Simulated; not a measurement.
Species: Fr86+. Configuration: 1s1 (the NIST ground configuration). All-electron calculation, scalar-relativistic Kohn-Sham, LDA (Slater exchange, VWN5 correlation), spin-polarised, spherical densities, finite nucleus; open shells are filled with parallel spins first (spin-orbit coupling, left out, can overturn this in heavy ions); Fermi nuclear charge, rms radius 5.6951 fm. Program: a radial shooting solver on a logarithmic mesh with Libxc functionals.

Unscreened Slater integrals over Kohn-Sham orbitals (cm^-1). They are taken over the spin-up orbitals. Empty in this configuration: 2s.

integral,value
"F0(1s,1s)",1.4325e+07
"F0(1s,2s)",4803000
"G0(1s,2s)",528830
"F0(2s,2s)",3368600

The run behind this took 0.04 s on one thread (processor not recorded).
